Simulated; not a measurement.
Nudged elastic band run: CH3FMgS

The input (input.yaml):

```yaml
crystal:
  periodic: [false, false, false]
  atoms:
    - { symbol: C, position_ang: [-0.522394, 1.068981, -0.199476] }
    - { symbol: S, position_ang: [0.438101, 0.365984, 1.217742] }
    - { symbol: Mg, position_ang: [0.933088, -1.764212, 0.479109] }
    - { symbol: F, position_ang: [1.327794, -3.405365, -0.065205] }
    - { symbol: H, position_ang: [-1.46742, 0.520064, -0.378772] }
    - { symbol: H, position_ang: [-0.779147, 2.108969, 0.081217] }
    - { symbol: H, position_ang: [0.069988, 1.10557, -1.134615] }
basis:
  gaussian: { orbitals: def2-SVP }
hamiltonian:
  xc: pbe
  dispersion: d4
neb:
  order_check: false
  images: 5
  f_tol: 0.05
  max_iterations: 60
  final_atoms:
    - { symbol: C, position_ang: [-0.30629893, 0.27185168, -0.36052043] }
    - { symbol: S, position_ang: [0.0953493, 1.17949131, 1.1703453] }
    - { symbol: Mg, position_ang: [0.59566281, -1.60297111, -0.06498878] }
    - { symbol: F, position_ang: [1.34371567, -3.20562251, 0.10396242] }
    - { symbol: H, position_ang: [-1.403318, 0.17908338, -0.50753842] }
    - { symbol: H, position_ang: [-0.45313785, 2.40881579, 0.91258583] }
    - { symbol: H, position_ang: [0.128037, 0.76934246, -1.25384592] }
  initial_path:
    images:
      - { positions_ang: [[-0.522394, 1.068981, -0.199476], [0.438101, 0.365984, 1.217742], [0.933088, -1.764212, 0.479109], [1.327794, -3.405365, -0.065205], [-1.46742, 0.520064, -0.378772], [-0.779147, 2.108969, 0.081217], [0.069988, 1.10557, -1.134615]] }
      - { positions_ang: [[-0.51418174, 0.94907238, -0.28672374], [0.37586061, 0.44784325, 1.20870546], [0.94949093, -1.69793918, 0.65130359], [1.16689887, -3.01987774, -0.23756062], [-1.45455161, 0.39501829, -0.41232536], [-0.63567953, 2.07907129, 0.23659886], [0.11217246, 0.84680272, -1.15999819]] }
      - { positions_ang: [[-0.50596947, 0.82916376, -0.37397148], [0.31362022, 0.52970249, 1.19966892], [0.96589386, -1.63166637, 0.82349818], [1.00600374, -2.63439049, -0.40991625], [-1.44168322, 0.26997258, -0.44587872], [-0.49221206, 2.04917358, 0.39198072], [0.15435693, 0.58803544, -1.18538137]] }
      - { positions_ang: [[-0.49775721, 0.70925514, -0.46121921], [0.25137983, 0.61156174, 1.19063238], [0.9822968, -1.56539355, 0.99569276], [0.8451086, -2.24890323, -0.58227187], [-1.42881482, 0.14492687, -0.47943207], [-0.34874459, 2.01927587, 0.54736257], [0.19654139, 0.32926816, -1.21076456]] }
      - { positions_ang: [[-0.43393778, 0.56345399, -0.42765295], [0.19936966, 0.80087159, 1.18387002], [0.8534188, -1.5779194, 0.64213225], [1.01131096, -2.56780966, -0.35352711], [-1.42031588, 0.15631237, -0.48880086], [-0.38354234, 2.14912251, 0.66910366], [0.17370659, 0.4759596, -1.22512501]] }
      - { positions_ang: [[-0.37011836, 0.41765283, -0.39408669], [0.14735948, 0.99018145, 1.17710766], [0.7245408, -1.59044526, 0.28857174], [1.17751331, -2.88671608, -0.12478234], [-1.41181694, 0.16769788, -0.49816964], [-0.4183401, 2.27896915, 0.79084474], [0.15087179, 0.62265103, -1.23948547]] }
      - { positions_ang: [[-0.30629893, 0.27185168, -0.36052043], [0.0953493, 1.17949131, 1.1703453], [0.59566281, -1.60297111, -0.06498878], [1.34371567, -3.20562251, 0.10396242], [-1.403318, 0.17908338, -0.50753842], [-0.45313785, 2.40881579, 0.91258583], [0.128037, 0.76934246, -1.25384592]] }
```

Run as:

```bash
$ dft run input.yaml --threads 1 --pin off --max-ram 2048MiB --backend cpu --events-out ev --progress --plain --runs-dir out
```

Output, in part (warnings, iteration lines, the closing report on the highest movable image, with atoms numbered from 0):

```
NEB end point (image 0): max|allowed force component| = 1.617e-2 eV/Å (the criterion of neb.relax_end_points is 1.000e-2)
NEB end point (image 6): max|allowed force component| = 1.539e-2 eV/Å (the criterion of neb.relax_end_points is 1.000e-2)
NEB iter   1: max|band force component| = 1.677e1 eV/Å  barrier→ = 7.7413 eV  barrier← = 6.5135 eV  Δτ_max = 0.2000 Å  (259 SCF iters)
NEB iter   2: max|band force component| = 8.450e0 eV/Å  barrier→ = 5.0822 eV  barrier← = 3.8544 eV  Δτ_max = 0.2000 Å  (174 SCF iters)
NEB iter   3: max|band force component| = 4.810e0 eV/Å  barrier→ = 3.6482 eV  barrier← = 2.4204 eV  Δτ_max = 0.2000 Å  (157 SCF iters)
NEB iter   4: max|band force component| = 5.681e0 eV/Å  barrier→ = 2.5688 eV  barrier← = 1.3410 eV  Δτ_max = 0.1011 Å  (146 SCF iters)
NEB iter   5: max|band force component| = 1.463e0 eV/Å  barrier→ = 2.2244 eV  barrier← = 0.9966 eV  Δτ_max = 0.1904 Å  (140 SCF iters)
NEB iter   6: max|band force component| = 1.286e0 eV/Å  barrier→ = 2.3297 eV  barrier← = 1.1019 eV  Δτ_max = 0.1964 Å  (137 SCF iters)
NEB iter   7: max|band force component| = 1.807e0 eV/Å  barrier→ = 2.6868 eV  barrier← = 1.4590 eV  Δτ_max = 0.1949 Å  (147 SCF iters)
NEB iter   8: max|band force component| = 2.160e0 eV/Å  barrier→ = 2.7664 eV  barrier← = 1.5386 eV  Δτ_max = 0.1964 Å  (154 SCF iters)
NEB iter   9: max|band force component| = 2.855e0 eV/Å  barrier→ = 2.2414 eV  barrier← = 1.0136 eV  Δτ_max = 0.1002 Å  (145 SCF iters)
NEB iter  10: max|band force component| = 1.100e0 eV/Å  barrier→ = 2.3508 eV  barrier← = 1.1230 eV  Δτ_max = 0.1932 Å  (141 SCF iters)
NEB iter  11: max|band force component| = 1.723e0 eV/Å  barrier→ = 2.6611 eV  barrier← = 1.4333 eV  Δτ_max = 0.0994 Å  (145 SCF iters)
NEB iter  12: max|band force component| = 1.139e0 eV/Å  barrier→ = 2.5585 eV  barrier← = 1.3307 eV  Δτ_max = 0.0979 Å  (139 SCF iters)
NEB iter  13: max|band force component| = 4.129e-1 eV/Å  barrier→ = 2.4882 eV  barrier← = 1.2604 eV  CI = image 3  Δτ_max = 0.0747 Å  (136 SCF iters)
NEB iter  14: max|band force component| = 1.426e-1 eV/Å  barrier→ = 2.4742 eV  barrier← = 1.2464 eV  CI = image 3  Δτ_max = 0.0190 Å  (141 SCF iters)
NEB iter  15: max|band force component| = 1.051e-1 eV/Å  barrier→ = 2.4708 eV  barrier← = 1.2430 eV  CI = image 3  Δτ_max = 0.0494 Å  (139 SCF iters)
NEB iter  16: max|band force component| = 7.983e-2 eV/Å  barrier→ = 2.4690 eV  barrier← = 1.2412 eV  CI = image 3  Δτ_max = 0.0171 Å  (139 SCF iters)
NEB iter  17: max|band force component| = 3.449e-2 eV/Å  barrier→ = 2.4682 eV  barrier← = 1.2404 eV  CI = image 3  Δτ_max = 0.0000 Å  (270 SCF iters)
Total energy: -20062.57744593 eV, -737.2861222344 hartree
Atom 0 at    -0.502297     0.395417    -0.434016 Å, force     0.028970    -0.001430    -0.036925 eV/Å
Atom 1 at     0.335097     0.720163     1.473243 Å, force     0.011114     0.008696     0.021115 eV/Å
Atom 2 at     0.627994    -1.308091     0.094441 Å, force    -0.012204    -0.009983    -0.005633 eV/Å
Atom 3 at     1.335970    -2.936940     0.031075 Å, force     0.009192    -0.014296     0.002615 eV/Å
Atom 4 at    -1.597845     0.516409    -0.361193 Å, force    -0.008382     0.006506     0.006236 eV/Å
Atom 5 at    -0.162536     1.546598     0.384453 Å, force    -0.017306     0.018173     0.018431 eV/Å
Atom 6 at    -0.036373     1.066436    -1.188003 Å, force    -0.011384    -0.007667    -0.005840 eV/Å
Dipole moment:    -0.321786     0.596807    -0.251058 e Å
```

The forces met the threshold. A vibrational analysis at the climbing image gives one clearly imaginary mode, 805i cm⁻¹: a first-order saddle point. The orbitals stay closed-shell, which can raise the energy where a bond breaks towards radicals; this wasn't checked here.

Final band (atoms are numbered from 1 in the order of the input):

| image | path coordinate (Å) | energy (kcal/mol) | C1–H6 (Å) | C1–Mg3 (Å) | S2–H6 (Å) |
| --- | --- | --- | --- | --- | --- |
| 0 | 0.00 | 0.0 | 1.11 | 3.26 | 2.41 |
| 1 | 0.61 | 3.5 | 1.09 | 2.85 | 2.33 |
| 2 | 1.22 | 30.6 | 1.10 | 2.42 | 1.96 |
| 3 | 1.82 | 56.9 | 1.45 | 2.11 | 1.45 |
| 4 | 2.46 | 42.1 | 2.07 | 2.05 | 1.34 |
| 5 | 3.09 | 28.7 | 2.50 | 2.09 | 1.37 |
| 6 | 3.73 | 28.3 | 2.49 | 2.10 | 1.37 |

The run took 97 s on 1 thread of AMD EPYC 9R45 96-Core Processor (Zen 5), on a shared host, peak memory 0.16 GiB.
